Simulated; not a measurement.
A structure relaxed at PBE0-D4/def2-SVP, charge 0, singlet:

Cartesian coordinates in Å:
```
Sn -0.0089 0.0094 -0.0151
Cl -1.7520 0.0287 -1.5849
O 1.6954 -0.2090 -0.9561
C 2.0251 0.6023 -2.0579
H 1.2381 0.6104 -2.8343
H 2.9410 0.1926 -2.5131
H 2.2311 1.6472 -1.7634
O -0.2819 -1.4820 1.2259
C -0.5309 -2.7826 0.7483
H -1.3673 -2.8204 0.0264
H -0.8045 -3.4096 1.6119
H 0.3587 -3.2320 0.2710
O -0.0149 1.7005 0.9748
C -1.1932 2.1722 1.5843
H -2.0424 2.2368 0.8793
H -0.9915 3.1878 1.9607
H -1.5019 1.5477 2.4421
```

**Question.** Give its formula, name or SMILES.

**Answer.** SnCl(OMe)3 (C3H9ClO3Sn).

**Question.** Summarise the bond lengths by kind (pairs closer than 1.2 times the sum of covalent radii, bridged metal pairs left out).

**Answer.** 3 × O–Sn 1.96 Å; 3 × C–O 1.41 Å; 1 × Cl–Sn 2.35 Å; 9 × C–H 1.10 to 1.11 Å.

In the def2 sets Sn takes a core potential; there is no spin–orbit coupling.

Time and hardware: the PBE0-D4/def2-SVP relaxation behind this (17 atoms in its input) took 1.8 min (wall time) on 4 threads of Intel Xeon at 2.5 GHz. The host was shared, and the program was a development build.
